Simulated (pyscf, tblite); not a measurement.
Routes from H₂N–NH–AlH₂ (SMILES N[NH][AlH2])

Candidate steps break at most two bonds and form at most two. Each was searched with GFN2-xTB (tblite) first. Structures and frequencies: ωB97X-D3(BJ)/def2-SVP in PySCF. Correlated levels are frozen-core, on RHF or UHF. ΔMP2 is the change of the MP2 total energy from the triple- to the quadruple-zeta basis. Energies: CCSD(T)/def2-TZVPP + ΔMP2(QZVPP), kJ/mol, from the reactant's lowest minimum found, singlet surface; ΔG‡ with ideal gas, 1 atm, RRHO with modes under 100 cm⁻¹ raised to 100, one conformer, R ln 2 for chiral ones without a mode under 150 cm⁻¹.

```json
[
 {"products": "H₂N–NH–AlH₂", "type": "concerted two-bond exchange", "ΔE‡": "186.1", "ΔE": "0.0", "ΔG‡ 298 K": "175.5", "ΔG‡ 900 K": "183.9", "ν‡ (cm⁻¹)": "1399i"},
 {"products": "H₂N–AlH–NH₂", "type": "concerted two-bond exchange", "ΔE‡": "266.8", "ΔE": "-272.0", "ΔG‡ 298 K": "245.2", "ΔG‡ 900 K": "234.7", "ν‡ (cm⁻¹)": "844i"}
]
```

Candidates for which no direct saddle was found, with how the search ended (this doesn't prove that none exists):
- HN=N–AlH₂ + H₂: search ended on a saddle between other species
- NH₃ + HN=AlH: search ended on a saddle between other species
- SMILES [NH]1[NH][AlH]1 + H₂: saddle found joins the same species on both sides

Plain bond fissions and candidates not yet searched are not listed, and one of them may be faster. Each barrier is that of the saddle found; lower ones may exist. One closed-shell reference is unstable to symmetry breaking; treat the single-reference values with care. The CCSD(T) − MP2 part came from the unnamed code, without density fitting, on the same reference. The largest closed-shell T1 diagnostic is 0.055, which may signal static correlation.
